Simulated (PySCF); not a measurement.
**[Dy(ox)]+ relaxed at several levels**

Computed with PySCF 2.14.0, def2-SVP on the ligands, density fitting, scalar-relativistic core potentials, no spin-orbit coupling, vacuum. Each row is relaxed at its own level from the same template. Distances are means of the shortest metal–ligand contacts, charges and spins Mulliken's. lcecp potentials hold a fixed number of 4f electrons in the core, out of states, spins and gaps. Ligands: ox oxalate.

```tsv
level	basis on the metal	point group	M–ox (Å)	charge on M (e)	strongest infrared band, degenerate modes summed (cm⁻¹)	unstable modes (below −25 cm⁻¹)
BP86	lcecp-1-SVP with ECP55	C2v	2.007	1.38	1871	0
```

Question: What does the calculation give for PBE0, lcecp-1-SVP with ECP55?

Answer: point group: C2v, M–ox (Å): 1.992, charge on M (e): 1.52, strongest infrared band, degenerate modes summed (cm⁻¹): 1985, unstable modes (below −25 cm⁻¹): 0.
```xyz
7

Dy    0.0000    0.0000   -0.7259
O     1.2495    0.0000    0.8249
O    -1.2495    0.0000    0.8249
C     0.7850    0.0000    2.1188
C    -0.7850    0.0000    2.1188
O     1.4509    0.0000    3.0880
O    -1.4509    0.0000    3.0880
```

One start shape was tried for each, so a minimum needn't be the lowest isomer.

Time and hardware: 6 timed runs behind this (inputs of 7 atoms) took 16 s to 1.8 min of wall time each (median 42 s), on 2 threads of Arm Neoverse V1 or Arm Neoverse V2. The hosts were shared with other jobs.
